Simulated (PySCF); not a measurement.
These compounds are isomers of formula C$_{7}$H$_{9}$OP.

A. SMILES COC1=C(C)C=CP=C1
B. SMILES Cc1occ(C2CC2)p1
C. `C[P@@H](=O)c1ccccc1`
D. `c1(C2CC2)oc(C)pc1`

Spectrum 1. 1H NMR (400 MHz, computed): δ 7.98 (m, 1H), 7.93 (m, 2H), 7.79 (m, 1H), 7.78 (m, 2H), 1.47 (m, 3H). 13C{1H} NMR (computed): δ 140.0 (C), 137.3 (CH), 135.2 (CH), 133.9 (CH), 21.8 (CH3).

Spectrum 2. 1H NMR (400 MHz, computed): δ 8.72 (m, 1H), 8.10 (m, 1H), 7.97 (m, 1H), 4.08 (s, 3H), 2.46 (s, 3H). 13C{1H} NMR (computed): δ 166.8 (C), 157.4 (CH), 142.0 (CH), 136.3 (C), 135.4 (CH), 55.4 (CH3), 23.0 (CH3).

Spectrum 3. 1H NMR (400 MHz, computed): δ 7.99 (m, 1H), 2.76 (m, 3H), 1.82 (m, 1H), 1.11 (m, 2H), 0.66 (m, 2H). 13C{1H} NMR (computed): δ 205.4 (C), 159.2 (C), 148.3 (CH), 22.2 (CH3), 16.1 (CH2), 13.2 (CH).

Spectrum 4. 1H NMR (400 MHz, computed): δ 6.81 (m, 1H), 2.70 (m, 3H), 1.99 (m, 1H), 0.96 (m, 2H), 0.91 (m, 2H). 13C{1H} NMR (computed): δ 202.0 (C), 168.9 (C), 125.3 (CH), 21.7 (CH3), 15.7 (CH), 10.8 (CH2).

Computational details: geometry from GFN2-xTB, σ from GIAO-PBE0/pcSseg-1, in PySCF 2.14 (gas phase, non-relativistic Hamiltonian, single conformer, averaged over atoms made equivalent by symmetry, fast rotation or ring inversion).

δ = σ(ref) − σ, references computed at the same level: 1H (31.72 ppm), 13C (186.93 ppm) vs TMS. Splittings of carbon signals by F and P are missing where no couplings were computed. Where no couplings were computed, multiplicities follow the n + 1 count of equivalent neighbours, and m marks all less simple cases (inequivalent or close neighbours, rings, F or P nearby). Shifts are as computed. Against solution values, carbons near 30 ppm lie about +3 ppm off and those near 130 ppm about +5 ppm. Of 1211 compounds with measured shifts, 218 miss one by over three times the rms of a fit or turn the order of signals round; such compounds aren't used in these exercises.

Match each spectrum to its structure.

Results:

1–C, 2–A, 3–B, 4–D.

- Spectrum 1 (C): 5 13C signals; δC 137.3 is an aromatic CH; δC 135.2 is an aromatic CH.
- Spectrum 2 (A): 7 13C signals; δC 166.8 is an aromatic carbon bearing oxygen; δC 135.4 is an aromatic CH.
- Spectrum 3 (B): 6 13C signals; δC 22.2 is a methyl carbon on an aromatic ring; δC 16.1 is a three-membered-ring carbon.
- Spectrum 4 (D): 6 13C signals; δC 21.7 is a methyl carbon on an aromatic ring; δC 15.7 is a three-membered-ring carbon.

Cost: 4 timed runs behind this (PBE0/pcSseg-1 NMR shielding; inputs of 18 atoms) needed 29 s to 2.2 min of wall time each, on one thread of various Arm Neoverse and Intel Xeon processors (where recorded). Some hosts were shared, so the times are rough.
